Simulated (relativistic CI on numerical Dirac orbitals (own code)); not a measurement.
**One change at a time: Fm⁸⁰⁺**

Base calculation: Dirac-Coulomb-Breit CI, orbitals from a KLI potential per configuration, model QED (radiative potential, 1s self-energy scaled to tabulated hydrogen-like ionisation energies), unscaled Slater integrals.

Configuration list (outside the closed core [Ne]): 3s²3p⁶3d², 3s²3p⁵3d³, 3s3p⁶3d³, 3s²3p⁶3d4s, 3s²3p⁶3d4p, 3s²3p⁶3d4d, 3s²3p⁵3d²4s, 3s²3p⁶3d4f, 3s²3p⁵3d²4p, 3s²3p⁶4s², 3s²3p⁵3d²4d, 3s²3p⁶4s4p, 3s3p⁶3d²4s, 3s²3p⁶3d5s, 3s²3p⁶3d5p, 3s3p⁶3d²4p, 3s²3p⁶4p4d, 3s²3p⁶3d5d, 3s²3p⁶3d5f, 3s²3p⁶3d5g, 3s3p⁶3d4s4p, 3p⁶3d⁴, 3p⁵3d⁵, 3p⁵3d⁴4s, 3s²3p⁶4s4d, 3s²3p⁵4s²4d, 3p⁶3d³4s, 3p⁵3d³4s², 3s²3p⁶4p², 3s²3p⁵4s4p², 3s3p⁶3d4s², 3s3p⁶4s²4p, 3s3p⁶4s²4d. Double excitations out of closed p, d and f shells are left out; levels of such configurations are missing from the list, as are those of other unlisted configurations, and high levels can miss mixing partners. These lack a partner that the ground configuration has and come out too high: 3s²3p⁵3d²4p, 3s²3p⁵3d²4d.

The lowest level and the first level of each name with at least 55 % of one term (blank where a level has no safe partner in the second run):

```tsv
Level	Base (eV)	Shift (eV)
3s²3p⁶3d² ³F2	0.00	0.00
3s²3p⁶3d² ³P0	37.79	-3.41
3s²3p⁶3d² ³F3	302.19	+0.53
3s²3p⁶3d² ¹G4	322.25	-1.65
3s²3p⁶3d² ³P1	326.65	-1.60
3s²3p⁶3d² ³F4	615.88	-0.12
3s²3p⁶3d² ¹S0	666.52	-4.69
3s²3p⁵3d³ ³I°7	1021.19	+1.35
```

At this charge energies of transitions that change n are usually good to better than 1 %, and those within a shell (Δn = 0) to a few per cent.

**Question.** One thing was changed in a second run, which moved the levels as shown. Which?
A. valence Slater integrals scaled by 0.9
B. only the first configuration
C. Breit term removed
D. configuration mixing switched off
E. QED terms removed

**Answer.** A. Valence Slater integrals scaled by 0.9. Scaling acts on the splittings between terms and on the mixing, and leaves the fine structure of pure LS terms nearly alone; in jj coupling it moves the levels of one term differently.

LS names give the leading component of a level, which can be under half, so a name can repeat, a term be missing and a line seem to break the LS rules.

Time and hardware: of two timed runs behind this, the shorter needed 3.5 s of wall time and the longer 3.6 s, on one thread of Intel Xeon Platinum 8488C (Sapphire Rapids). The hosts were shared with other jobs, which can slow a run.
